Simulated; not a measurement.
Reactions of `C[SiH2]NCF`.

Gas-phase electronic energies from the program, PBE0-D4/def2-TZVP geometries. CCSD(T)/CBS adds triple-zeta CCSD(T) − MP2 to the extrapolated MP2 energy (def2 sets, frozen cores). This one scheme is used for every species, atoms too. Functionals use def2-TZVPP. No spin–orbit coupling; open shells (•) take unrestricted orbitals. Spin–orbit coupling would lower the free atoms: a little for C, F, Si. For Ge outer-core shells are correlated without core-valence functions, so the limit isn't a true one: a few kJ/mol of doubt a bond, and 10 to 20 or more in all where bonds break to atoms. Scalar relativity is left out up to krypton. One conformer a species, not always the lowest.

| reaction | r2SCAN-D4 (kJ/mol) | CCSD(T)/CBS(def2) (kJ/mol) |
| --- | --- | --- |
| `C[SiH2]NCF` → 2 C• + F• + 8 H• + N• + Si• | 4703 | 4708 |
| `C[SiH2]NCF` → `[CH]F` + `C[SiH2]N` | 392 | 368 |
| `C[SiH2]NCF` + SiH₄ → `FCN[SiH2][SiH3]` + CH₄ | -4 | 1 |
| `C[SiH2]NCF` + `N=CCl` → `C/N=C/Cl` + `FCN[SiH3]` | 65 | 65 |
| `C[SiH2]NCF` → `NCF` + `C[SiH]` | 295 | 280 |
| `C[SiH2]NCF` + `[OH][GeH3]` → `C[SiH2][O][GeH3]` + `NCF` | -65 | -65 |
| `C[SiH2]NCF` + H–F → `FCN[SiH2]F` + CH₄ | -158 | -153 |
| `C[SiH2]NCF` + `[F][AlH][SH]` → `C[S][AlH][F]` + `FCN[SiH3]` | 69 | 67 |
| `C[SiH2]NCF` + H₂O → `C[SiH2]NCO` + H–F | 17 | 10 |
| `C[SiH2]NCF` + HCl → `FCN[SiH2]Cl` + CH₄ | -112 | -109 |

Largest T1 diagnostic: 0.018, for `[CH]F`.

Wall-clock times of runs on species here (2 to 14 atoms): PBE0-D4/def2-TZVPP single point (21 runs), 0.15 to 4.8 s each; PBE0-D4/def2-TZVP vibrational analysis (17 runs), 0.8 s to 2.5 min each. They ran on 2 to 4 threads of various AMD EPYC, Arm Neoverse and Intel Xeon processors (where recorded). Some hosts were shared with other jobs. The program was a development build.
